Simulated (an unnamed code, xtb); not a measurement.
**Relative energy of two isomers of C2H5ClGe**

Structure a is `C=[C](Cl)[GeH3]`, a singlet and structure b is `Cl/C=[CH]\[GeH3]`, a singlet. Both are isolated molecules in the gas phase, relaxed with B3LYP-D3(BJ)/def2-SVP.

a (Å):

```xyz
9

C    -1.3362    1.7287    1.8815
C    -0.8447    0.8301    1.0245
Cl   -1.7463    0.3977   -0.4263
Ge    0.8647   -0.1094    1.2196
H    -2.2990    2.2221    1.7193
H    -0.7710    1.9920    2.7798
H     1.7569    0.2148    0.0079
H     1.5293    0.3694    2.5254
H     0.6014   -1.6251    1.2706
```

b (Å):

```xyz
9

C    -1.7679    0.7327    1.8066
C    -0.6621    1.3528    1.3923
Cl   -1.8784   -0.9978    2.0206
Ge    1.0229    0.4645    0.9505
H    -2.7062    1.2379    2.0514
H    -0.7259    2.4428    1.2999
H     1.5723   -0.2839    2.1793
H     0.8156   -0.5337   -0.2039
H     2.0274    1.5511    0.5177
```

Runs give these differences E(b) − E(a): GFN2-xTB −0.089 eV; HF/STO-3G +0.024 eV (at GFN2-xTB geometries); r2SCAN-D4/def2-SVP −0.051 eV (at GFN2-xTB geometries).

**Question.** Estimate E(b) − E(a) at the level CCSD(T)/def2-SVP + ΔMP2/def2-TZVPP.

**Answer.** Too close to call at this level: CCSD(T)/def2-SVP + ΔMP2/def2-TZVPP gives E(b) − E(a) = −0.010 eV.

Level by level:

```
                             level               geometry  E(b) − E(a) (eV)  departure from the last row (eV)  job, with rough time for the two
                          GFN2-xTB               GFN2-xTB              −0.089                            −0.079                      optimisation
                         HF/STO-3G               GFN2-xTB              +0.024                            +0.034               single point, 1.9 s
                r2SCAN-D4/def2-SVP               GFN2-xTB              −0.051                            −0.041               single point, 9.1 s
             B3LYP-D3(BJ)/def2-SVP  B3LYP-D3(BJ)/def2-SVP              −0.035                            −0.025             optimisation, 3.5 min
                       HF/def2-SVP  B3LYP-D3(BJ)/def2-SVP              −0.024                            −0.015           part of the CCSD(T) run
                      MP2/def2-SVP  B3LYP-D3(BJ)/def2-SVP              −0.030                            −0.020           part of the CCSD(T) run
                  CCSD(T)/def2-SVP  B3LYP-D3(BJ)/def2-SVP              −0.026                            −0.016                      single point
CCSD(T)/def2-SVP + ΔMP2/def2-TZVPP  B3LYP-D3(BJ)/def2-SVP              −0.010                                                  single point, 60 s
```

As drawn, both hold the same kinds of bond in the same numbers.

The largest departure from CCSD(T)/def2-SVP + ΔMP2/def2-TZVPP is that of GFN2-xTB, 0.079 eV. The last row adds to CCSD(T) the change of the MP2 difference between the two basis sets, here +0.016 eV.

With harmonic frequencies from B3LYP-D3(BJ)/def2-SVP (ideal gas, rigid rotor, one conformer each, 298.15 K, 1 atm): on the last row, ΔE + ΔZPE = −0.002, ΔH = −0.003, ΔG = −0.010 eV.

The correlated steps freeze 16 core orbitals; the filled d shell of Ge is correlated, in a basis made for valence electrons. Codes used: unnamed code, xtb 6.7.1; the last row on 2 threads of Intel(R) Xeon(R) Processor @ 2.50GHz (Skylake/Cascade Lake) on a shared host.
